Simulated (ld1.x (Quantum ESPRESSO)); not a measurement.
## Cutoff test, carbon (C), TM

```json
{
  "Element": "carbon",
  "Generator": "ld1.x (Quantum ESPRESSO) 7.5",
  "Type": "norm-conserving Troullier–Martins (Kleinman–Bylander form)",
  "Functional": "LDA (PZ)",
  "Relativity": "scalar-relativistic",
  "Frozen core": "[He]",
  "Valence charge": "4",
  "Reference configuration": "2s1.5 2p2.5",
  "Partial waves": "2p (bound): rc 2.90 bohr; 2s (bound): rc 1.10 bohr",
  "Local potential": "the s channel",
  "Core correction": "Bessel-smoothed model core inside 0.70 bohr"
}
```

The pseudo-atom Hamiltonian at the reference potential is diagonalised in spherical Bessel functions j_l(qr) that vanish at 20 bohr, with q² up to the cutoff. All-electron valence levels (Ry): 2p -0.4137, 2s -1.0195.

Q: How do the lowest levels (Ry) of each channel move with the cutoff, and are there ghosts?

A:

```csv
cutoff (Ry),p #1,p #2,s #1,d #1,f #1,Σ f·Δε (mRy)
8,-0.2923,0.0375,-0.9174,0.0736,0.1176,456.6
15,-0.4094,0.0340,-0.9554,0.0736,0.1176,106.8
21,-0.4135,0.0338,-0.9910,0.0736,0.1176,43.2
35,-0.4137,0.0338,-1.0155,0.0736,0.1176,6.1
45,-0.4137,0.0338,-1.0176,0.0736,0.1176,2.9
60,-0.4137,0.0338,-1.0178,0.0736,0.1176,2.6
80,-0.4137,0.0338,-1.0186,0.0736,0.1176,1.3
110,-0.4137,0.0338,-1.0194,0.0736,0.1176,0.1
400,-0.4137,0.0338,-1.0195,0.0736,0.1176,0.0
```

Result: no extra level below or beside the all-electron valence levels (p, s, d, f tested); 10 mRy is reached at 35 Ry and 1 mRy at 90 Ry.

Its largest configuration-test error is +2301 meV.

Time and hardware: the calculation behind this took 0.96 s on one thread (processor not recorded).
